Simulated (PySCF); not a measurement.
**A series of derivatives of Cl[SiH]1CC=CCC1**

Parent skeleton `[Cl:1][SiH:2]1[CH2:3][CH:4]=[CH:5][CH2:6][CH2:7]1`; one hydrogen on atom 3 is replaced by X. Hydrogens on one atom are averaged.

PySCF 2.14 calculation with geometry: GFN2-xTB and NMR shieldings at PBE0/pcSseg-1/GIAO; non-relativistic Hamiltonian, gas phase, averaged over atoms made equivalent by symmetry, fast rotation or ring inversion, single conformer.

Shifts are taken against calculated references (same method and geometry level): HCl for 35Cl (σref 949.78); 29Si (σref 349.16), 13C (σref 186.93), 1H (σref 31.72) against TMS.

Q: Give δ (ppm) for X = propynyl, allyl, CHO, CH2Cl, N=CH2, vinyl.

A: 
```csv
X,SMILES,Cl1,Si2,C3,C4,C5,C6,C7,H(Si2),H(C3)
propynyl,CC#C[C@@H]1C=CCC[Si@@H]1Cl,-32.3,5.2,22.0,141.1,138.4,24.3,16.8,5.24,2.49
allyl,C=CC[C@@H]1C=CCC[Si@@H]1Cl,-63.4,0.2,32.6,138.5,136.5,24.9,14.5,5.30,1.55
CHO,O=C[C@@H]1C=CCC[Si@@H]1Cl,-25.5,1.1,52.7,132.2,139.8,25.4,18.7,5.58,2.97
CH2Cl,ClC[C@@H]1C=CCC[Si@@H]1Cl,-59.8,-0.6,32.5,134.4,137.3,24.3,15.3,5.24,1.86
N=CH2,C=N[C@@H]1C=CCC[Si@@H]1Cl,-44.3,7.3,67.3,142.2,135.6,25.2,17.2,5.03,3.63
vinyl,C=C[C@@H]1C=CCC[Si@@H]1Cl,-43.6,9.5,37.9,139.5,138.7,24.7,16.9,5.18,2.41
```

Q: Which position responds most, and to which substituents?

A: C3: from 22.0 ppm with propynyl to 67.3 ppm with N=CH2.

Cost: 6 timed runs behind this (PBE0/pcSseg-1 NMR shielding; inputs of 18 to 23 atoms) needed 1.7 to 3.3 min of wall time each (median 2.3 min), on one thread of Intel Xeon at 2.5 GHz. The hosts were shared with other jobs, which can slow a run.
